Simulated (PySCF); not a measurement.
Al(H)2(OH)(MeCN) (C2H6AlNO), SMILES N#CC.[AlH2][OH] (of its parts, which are bonded in the computed structure), neutral, multiplicity 1.

Coordinates come from a PBE-D3(BJ)/def2-SVP optimisation. The structure was generated by enumeration; whether it is a known compound was not checked.

Two levels are set side by side: PBE/def2-TZVP (PySCF) and PBE0/def2-TZVP (PySCF). Same geometry, gas phase. Differences are taken from unrounded values.

| quantity | PBE0 |
|---|---|
| orbital gap (eV) | 6.02 |
| highest occupied level (eV) | -7.01 |
| lowest empty level (eV) | -0.98 |
| dipole moment (D) | 8.33 |
| mean polarisability (bohr³) | 63.2 |

Problem. What does PBE give, and how far is it from PBE0? (An estimate is asked for; the answer gives what the named calculation found.)

Solution. 
| quantity | PBE | PBE minus PBE0 |
|---|---|---|
| orbital gap (eV) | 3.71 | -2.31 |
| highest occupied level (eV) | -5.74 | 1.27 |
| lowest empty level (eV) | -2.03 | -1.05 |
| dipole moment (D) | 8.06 | -0.28 |
| mean polarisability (bohr³) | 67.9 | 4.6 |

PBE's occupied levels lie high since its potential decays too fast outside the molecule; exact exchange lowers them and widens the gap. Loosely held outer electrons make PBE densities more polarisable. Differences between two approximate levels are no errors against the true value.

Rough cost on one machine, each run with all the roots and properties that it gave: PBE0 against PBE within a factor of 2.
